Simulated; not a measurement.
Ideal-gas functions of `[CH2]1[AlH][Zn]1` at 600 K and 1 bar, from a frequency run at PBE0-D4/def2-TZVP.

Molar mass 107.41 g/mol, point group C1 (symmetry number 1), electronic degeneracy 1, moments of inertia 37.843, 134.818, 169.014 u Å². Harmonic wavenumbers (cm⁻¹, unscaled): 119, 242, 337, 460, 562, 640, 715, 750, 1369, 1894, 3021, 3104.

Use S(trans) = R[1.5 ln M + 2.5 ln T − 1.1517]; rotational temperatures θ = 24.2544 K / I; S(rot) = R[ln(√π/σ · √(T³/θAθBθC)) + 1.5]; for each mode x = 1.438777 ν̃/T, S = R[x/(eˣ − 1) − ln(1 − e⁻ˣ)] and H = RT x/(eˣ − 1); 1 cm⁻¹ = 0.0119627 kJ/mol; R = 8.31446 J/(mol·K).

Question: By hand: the entropy, in J/(mol·K).

Answer: Translation 181.7. Rotation: θ = 0.6409, 0.1799, 0.1435 K, giving 114.1. Vibration, mode by mode: 18.77, 12.95, 10.31, 7.91, 6.44, 5.52, 4.78, 4.47, 1.38, 0.50, 0.05, 0.04, in all 73.1. Electronic 0.0. Sum 368.9 J/(mol·K).

Question: By hand: H − E and G − E in kJ/mol, counted from the electronic energy.

Answer: Zero-point energy ½ × 13213 × 0.0119627 = 79.0; thermal vibration 23.0; translation, rotation and pV give 4 RT = 20.0. H − E = 122.0 kJ/mol, and G − E = 122.0 − 600 × 368.9/1000 = -99.3 kJ/mol.

Vibration gives 20 % of the entropy, 18.8 J/(mol·K) of it from the mode under 150 cm⁻¹: soft modes count most, and the harmonic formula is weakest for them. The sum counts one conformer and one mirror image; others add a mixing term.

Wall times of runs on this molecule (6 atoms): PBE0-D4/def2-TZVP relaxation, 27 s; PBE0-D4/def2-TZVP vibrational analysis, 78 s. They ran on 2 threads of Arm Neoverse V1. The hosts were shared, so the times are rough. The program was a development build.
